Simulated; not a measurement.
Ideal-gas functions of C$_{2}$H$_{3}$F$_{3}$Ge (`C=[CH][Ge]([F])([F])[F]`) at 400 K and 1 bar, from a frequency run at PBE0-D4/def2-TZVP.

Molar mass 156.65 g/mol, point group Cs (symmetry number 1), electronic degeneracy 1, moments of inertia 143.973, 256.773, 261.475 u Å². Harmonic wavenumbers (cm⁻¹, unscaled): 65, 131, 159, 229, 242, 270, 346, 536, 627, 735, 748, 750, 1021, 1026, 1034, 1284, 1441, 1675, 3149, 3193, 3238.

Use S(trans) = R[1.5 ln M + 2.5 ln T − 1.1517]; rotational temperatures θ = 24.2544 K / I; S(rot) = R[ln(√π/σ · √(T³/θAθBθC)) + 1.5]; for each mode x = 1.438777 ν̃/T, S = R[x/(eˣ − 1) − ln(1 − e⁻ˣ)] and H = RT x/(eˣ − 1); 1 cm⁻¹ = 0.0119627 kJ/mol; R = 8.31446 J/(mol·K).

Question: By hand: the entropy, in J/(mol·K).

Answer: Translation 178.0. Rotation: θ = 0.1685, 0.0945, 0.0928 K, giving 119.0. Vibration, mode by mode: 20.42, 14.65, 13.07, 10.16, 9.73, 8.88, 7.01, 4.04, 3.12, 2.30, 2.21, 2.20, 1.01, 1.00, 0.97, 0.47, 0.29, 0.14, 0.00, 0.00, 0.00, in all 101.6. Electronic 0.0. Sum 398.6 J/(mol·K).

Question: By hand: H − E and G − E in kJ/mol, counted from the electronic energy.

Answer: Zero-point energy ½ × 21899 × 0.0119627 = 131.0; thermal vibration 21.1; translation, rotation and pV give 4 RT = 13.3. H − E = 165.4 kJ/mol, and G − E = 165.4 − 400 × 398.6/1000 = 6.0 kJ/mol.

Vibration gives 25 % of the entropy, 35.1 J/(mol·K) of it from the modes under 150 cm⁻¹: soft modes count most, and the harmonic formula is weakest for them. The sum counts one conformer and one mirror image; others add a mixing term.

Wall times of runs on this molecule (9 atoms): PBE0-D4/def2-TZVP relaxation, 22 s; PBE0-D4/def2-TZVP vibrational analysis, 2.1 min. They ran on 4 threads of Intel Xeon Platinum 8488C. The hosts were shared with other jobs. The program was a development build.
